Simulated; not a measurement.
The numbers below are computed, except where a source is named.
Q: Neutral oganesson, [Rn] 5f14 6d10 7s2 7p6. Level of theory: non-relativistic Kohn-Sham, LDA (Slater exchange, Perdew-Wang correlation), spin-polarised, spherical densities, point nucleus (a radial shooting solver on a logarithmic mesh with Libxc functionals). Every spin shell is full or empty, so the densities are truly spherical. Functionals are evaluated on that one density, not self-consistently. Rank these orbital-free kinetic functionals by their error against the exact value of the orbitals, and give that value: Thomas-Fermi, von Weizsacker, TF + vW, TF + vW/9, LC94, APBEK, Perdew 92, Thakkar, Pearson, PG1, DePristo-Kress, Ernzerhof.

A: Exact: 46306.8 hartree. From best to worst, with 100 (|E| - |E exact|)/|E exact| (equal figures are ties): LC94 +0.03, APBEK +0.03, DePristo-Kress -0.22, Ernzerhof -0.46, Perdew 92 -0.62, TF + vW/9 -0.63, Pearson -0.74, Thakkar -0.89, Thomas-Fermi -4.08, PG1 +10.67, TF + vW +26.96, von Weizsacker -68.96.

Run time: the calculation behind this took 0.52 s on one thread (processor not recorded).
